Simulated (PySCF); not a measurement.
# MP2, SCS-MP2 and SOS-MP2 from spin components

System: H7Si3, charge +1, singlet, geometry from GFN2-xTB (a state made from the parent by changing its charge). Level: MP2/6-31G** in PySCF. Sums are taken with unrounded values, so a last digit can differ.

PySCF was given this input:
```python
from pyscf import gto, scf, mp

mol = gto.M(
    atom='''
Si    1.99021143    0.48810223   -0.27569413
Si    0.02973324   -0.83196335   -0.18771791
Si   -1.95702212    0.31208490    0.45284327
H     3.42755488    0.24164392   -0.08415758
H     2.00307832    1.91755025   -0.60949375
H     0.09035199   -1.37894484   -1.55796462
H     0.50634798   -1.92392707    0.68489403
H    -3.04730110   -0.65603819    0.44410341
H    -2.15722693    1.38834973   -0.51630882
H    -1.70372071    0.85623309    1.78689012
''',
    basis='6-31g**',
    charge=1,
    verbose=4,
)

mf = scf.RHF(mol)
mf.kernel()

pt = mp.MP2(mf)
pt.kernel()
print('E(MP2) = %.10f' % pt.e_tot)
```

It gave an SCF energy of -870.520075 Eh, a same-spin correlation energy of -0.041428 Eh and an opposite-spin one of -0.241889 Eh.

Task: Work out the MP2, SCS-MP2 (6/5 and 1/3) and SOS-MP2 (1.3 and 0) correlation and total energies.

Result: MP2: -0.241889 + (-0.041428) = -0.283317 Eh, total -870.803393 Eh, as the program printed. SCS-MP2: 1.2 × (-0.241889) + (-0.041428)/3 = -0.304077 Eh, total -870.824152 Eh. SOS-MP2: 1.3 × (-0.241889) = -0.314456 Eh, total -870.834531 Eh. Opposite spins carry 85 % of the MP2 correlation; same-spin pairs are already kept apart by exchange.
